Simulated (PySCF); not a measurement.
H4Al2Cl2O4, singlet, at a GFN2-xTB geometry (such geometries of metal compounds can be far from the true shape). Base run: DF-B3LYP/STO-3G run with PySCF.

PySCF was given this input:
```python
from pyscf import gto, scf, dft

mol = gto.Mole()
mol.atom = '''
    Al    1.491525    0.012952   -0.021159
    Al   -1.496593   -0.019208    0.022792
    Cl   -0.020010    1.594781   -0.018861
    O     2.257692    0.040949    1.428029
    H     2.651048    0.056293    2.283643
    O     2.206862    0.000834   -1.496328
    H     2.571957   -0.001909   -2.364514
    Cl    0.015086   -1.600807    0.028307
    O    -2.220717   -0.003381    1.493620
    H    -2.588550    0.010935    2.360532
    O    -2.251487   -0.050790   -1.432221
    H    -2.648231   -0.068838   -2.286216
'''
mol.basis = 'sto-3g'
mol.charge = 0
mol.spin = 0
mol.verbose = 3
mol.build()

mf = dft.RKS(mol)
mf.xc = 'b3lyp'
mf = mf.density_fit(auxbasis='def2-universal-jkfit')
mf.kernel()
```

The base run was repeated with changes; each row names its change, and settings that it needs were set with it.

```csv
change,basis functions,E (Eh),HOMO (eV),HOMO-LUMO gap (eV),dipole (D),core-seconds (rough)
base,60,-1688.68939,-2.78,8.12,0.02,6
basis = LANL2DZ,76,-337.50805,-8.28,8.52,0.03,7
basis = 6-31G,96,-1708.72826,-8.09,8.06,0.03,8
basis = def2-SV(P),136,-1708.28573,-7.81,8.30,0.02,10
basis = 6-31G*,136,-1708.87909,-7.83,8.20,0.02,20
basis = cc-pVDZ,148,-1708.98002,-7.89,8.28,0.02,20
basis = 6-31G**,148,-1708.90660,-7.85,8.21,0.02,20
basis = cc-pV(D+d)Z,168,-1709.02508,-7.88,8.28,0.02,20
basis = 6-311G**,200,-1709.12045,-8.04,8.13,0.02,20
basis = def2-SVPD,226,-1708.38275,-8.34,7.79,0.02,20
basis = aug-pcseg-1,236,-1708.93276,-8.33,7.56,0.02,30
basis = 6-311++G**,236,-1709.14599,-8.32,7.61,0.02,20
basis = aug-cc-pVDZ,236,-1709.04356,-8.26,7.50,0.02,20
```

Totals compare only among sets that treat the same electrons; sets with core potentials leave the core out.
